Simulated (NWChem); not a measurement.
System: AlH3OF2; SMILES of its parts O.[F][AlH][F]

Input file for NWChem:

```
start job
memory heap 200 mb stack 900 mb global 1100 mb
geometry units angstroms noautoz
  Al    -0.242658    -0.503040     0.000000
  H     -0.488271    -2.064700     0.000000
  F     -0.473584     0.382840    -1.428837
  F     -0.473584     0.382840     1.428837
  O      1.720492    -0.072455     0.000000
  H      1.794736     0.518767    -0.781543
  H      1.794736     0.518767     0.781543
end
basis spherical
  Al library def2-svp
  H library def2-svp
  F library def2-svp
  O library def2-svp
end
dft
  xc xwpbe 1.00 cpbe96 1.0 hfexch 1.00
  cam 0.6 cam_alpha 0.0 cam_beta 1.0
  iterations 150
  vectors input atomic output neutral.movecs
end
task dft energy
charge 1
dft
  odft
  mult 2
  vectors input atomic output cation.movecs
end
task dft energy
```

Excerpt of the output:

```
             Northwest Computational Chemistry Package (NWChem) 7.3.0
             --------------------------------------------------------

 CS  symmetry detected

                             Geometry "geometry" -> ""
                             -------------------------

 Output coordinates in angstroms (scale by  1.889725989 to convert to a.u.)

  No.       Tag          Charge          X              Y              Z
 ---- ---------------- ---------- -------------- -------------- --------------
    1 Al                  13.0000    -0.33911850    -0.49287825     0.00000000
    2 H                    1.0000    -0.49706481    -2.06582474     0.00000000
    3 F                    9.0000    -0.61919627     0.37871032     1.42883700
    4 F                    9.0000    -0.61919627     0.37871032    -1.42883700
    5 O                    8.0000     1.59689702     0.04675614     0.00000000
    6 H                    1.0000     1.63798097     0.64120356     0.78154300
    7 H                    1.0000     1.63798097     0.64120356    -0.78154300

 Effective nuclear repulsion energy (a.u.)     175.1602351343

      Symmetry information
      --------------------

 Group name             Cs
 Group number              2
 Group order               2
 No. of unique centers     5

  pbe96 is a nonlocal functional; adding pw91lda local functional.

                                 NWChem DFT Module
                                 -----------------

 Summary of "ao basis" -> "ao basis" (spherical)
 ------------------------------------------------------------------------------
       Tag                 Description            Shells   Functions and Types
 ---------------- ------------------------------  ------  ---------------------
 Al                         def2-svp                 8       18   4s3p1d
 H                          def2-svp                 3        5   2s1p
 F                          def2-svp                 6       14   3s2p1d
 O                          def2-svp                 6       14   3s2p1d

      Symmetry analysis of basis
      --------------------------

        a'         46
        a"         29

            General Information
            -------------------
          SCF calculation type: DFT
          Wavefunction type:  closed shell.
          No. of atoms     :     7
          No. of electrons :    42
           Alpha electrons :    21
            Beta electrons :    21
          Charge           :     0
          Spin multiplicity:     1
          Use of symmetry is: on ; symmetry adaption is: on
          Maximum number of iterations: 150
          AO basis - number of functions:    75
                     number of shells:    35
          Convergence on energy requested:  1.00D-06
          Convergence on density requested:  1.00D-05
          Convergence on gradient requested:  5.00D-04

              XC Information
              --------------
                     Hartree-Fock (Exact) Exchange  1.000
                     LC-wPBE(h)Exchange Functional  1.000
            Perdew 1991 LDA Correlation Functional  1.000 local
           PerdewBurkeErnz. Correlation Functional  1.000 non-local

           Range-Separation Parameters
           ---------------------------
           Alpha           :  0.00
           Beta            :  1.00
           Gamma           :  0.60
           Short-Range HF  :     F

             Grid Information
             ----------------
          Grid used for XC integration:  medium
          Radial quadrature: Mura-Knowles
          Angular quadrature: Lebedev.
          Tag              B.-S. Rad. Rad. Pts. Rad. Cut. Ang. Pts.
          ---              ---------- --------- --------- ---------
          Al                  1.25       88           8.0       590
          H                   0.35       45          10.0       434
          F                   0.50       49           9.0       434
          O                   0.60       49           8.0       434
          Grid pruning is: on
          Number of quadrature shells:   276
          Spatial weights used:  Erf1

      Superposition of Atomic Density Guess
      -------------------------------------

 Sum of atomic energies:        -516.56543084

      Non-variational initial energy
      ------------------------------

 Total energy =    -517.012748
 1-e energy   =   -1067.480807
 2-e energy   =     375.307824
 HOMO         =      -0.441293
 LUMO         =       0.022167

      Symmetry analysis of molecular orbitals - initial
      -------------------------------------------------

  Numbering of irreducible representations:

     1 a'          2 a"

  Orbital symmetries:

     1 a'          2 a'          3 a"          4 a'          5 a'
     6 a"          7 a'          8 a'          9 a'         10 a"
    11 a'         12 a'         13 a"         14 a"         15 a'
    16 a'         17 a"         18 a"         19 a'         20 a'
    21 a'         22 a'         23 a'         24 a"         25 a'
    26 a"         27 a'         28 a'         29 a'         30 a'
    31 a"

   convergence    iter        energy       DeltaE   RMS-Dens  Diis-err
 ---------------- ----- ----------------- --------- --------- ---------
 d= 0,ls=0.0,diis     1   -518.7309129355 -6.94D+02  1.27D-02  1.08D+00
 d= 0,ls=0.0,diis     2   -518.7878823732 -5.70D-02  4.72D-03  6.96D-01
 d= 0,ls=0.0,diis     3   -518.8391567385 -5.13D-02  8.21D-04  5.88D-03
 d= 0,ls=0.0,diis     4   -518.8399392347 -7.82D-04  2.20D-04  4.03D-04
 d= 0,ls=0.0,diis     5   -518.8399880741 -4.88D-05  7.04D-05  9.15D-05
  Resetting Diis
 d= 0,ls=0.0,diis     6   -518.8399978216 -9.75D-06  2.58D-05  1.58D-06
 d= 0,ls=0.0,diis     7   -518.8399983210 -4.99D-07  3.57D-06  4.82D-08

         Total DFT energy =     -518.839998321015
      One electron energy =    -1071.085481168580
           Coulomb energy =      426.324960669498
    Exchange-Corr. energy =      -49.239712956198
 Nuclear repulsion energy =      175.160235134266

 Numeric. integr. density =       41.999993319937

                  Occupations of the irreducible representations
                  ----------------------------------------------

                     irrep           alpha         beta
                     --------     --------     --------
                     a'               14.0         14.0
                     a"                7.0          7.0

                       DFT Final Molecular Orbital Analysis
                       ------------------------------------

 Vector   19  Occ=2.000000D+00  E=-5.453946D-01  Symmetry=a'
              MO Center= -1.8D-01,  2.8D-01, -4.1D-13, r^2= 3.0D+00
   Bfn.  Coefficient  Atom+Function         Bfn.  Coefficient  Atom+Function
  ----- ------------  ---------------      ----- ------------  ---------------
    27      0.402773  3 F  px                41      0.402773  4 F  px
    55     -0.301524  5 O  px                30     -0.284275  3 F  px
    44     -0.284275  4 F  px                58     -0.219635  5 O  px
    29     -0.081387  3 F  pz                43      0.081387  4 F  pz
    56      0.077362  5 O  py                11     -0.072195  1 Al px

 Vector   20  Occ=2.000000D+00  E=-5.389728D-01  Symmetry=a"
              MO Center= -6.1D-01,  3.4D-01,  1.7D-14, r^2= 2.5D+00
   Bfn.  Coefficient  Atom+Function         Bfn.  Coefficient  Atom+Function
  ----- ------------  ---------------      ----- ------------  ---------------
    29     -0.330968  3 F  pz                43     -0.330968  4 F  pz
    28      0.308715  3 F  py                42     -0.308715  4 F  py
    31     -0.230119  3 F  py                45      0.230119  4 F  py
    32      0.228078  3 F  pz                46      0.228078  4 F  pz
    27     -0.111118  3 F  px                41      0.111118  4 F  px

 Vector   21  Occ=2.000000D+00  E=-4.631550D-01  Symmetry=a'
              MO Center= -4.6D-01, -1.5D+00,  3.5D-15, r^2= 1.8D+00
   Bfn.  Coefficient  Atom+Function         Bfn.  Coefficient  Atom+Function
  ----- ------------  ---------------      ----- ------------  ---------------
    19      0.395370  2 H  s                 20      0.336231  2 H  s
     9     -0.216177  1 Al py                 3      0.215063  1 Al s
    28     -0.171757  3 F  py                42     -0.171757  4 F  py
     2      0.143735  1 Al s                  6      0.130231  1 Al py
    31      0.119677  3 F  py                45      0.119677  4 F  py

 Vector   22  Occ=0.000000D+00  E= 9.795465D-02  Symmetry=a'
              MO Center=  1.3D+00,  5.1D-01,  2.6D-17, r^2= 4.2D+00
   Bfn.  Coefficient  Atom+Function         Bfn.  Coefficient  Atom+Function
  ----- ------------  ---------------      ----- ------------  ---------------
    54      0.893761  5 O  s                  4     -0.790607  1 Al s
    67     -0.608123  6 H  s                 72     -0.608123  7 H  s
    20      0.370660  2 H  s                 59      0.232630  5 O  py
    53      0.191688  5 O  s                  3      0.186819  1 Al s
    56      0.165723  5 O  py                26      0.159162  3 F  s

 Vector   23  Occ=0.000000D+00  E= 1.268202D-01  Symmetry=a'
              MO Center= -1.3D+00, -6.1D-01, -1.7D-15, r^2= 3.6D+00
   Bfn.  Coefficient  Atom+Function         Bfn.  Coefficient  Atom+Function
  ----- ------------  ---------------      ----- ------------  ---------------
    11      1.007272  1 Al px                 4     -0.516507  1 Al s
    20      0.358119  2 H  s                 54     -0.241420  5 O  s
    26      0.168909  3 F  s                 40      0.168909  4 F  s
    30     -0.142502  3 F  px                44     -0.142502  4 F  px
     8      0.136582  1 Al px                 5     -0.112624  1 Al px

[...]
```

Level: LC-wPBE (HJS exchange hole, range parameter 0.6 per bohr)/def2-SVP, vertical spin-unrestricted ions. Coordinates come from a PBE-D3(BJ)/def2-SVP optimisation.
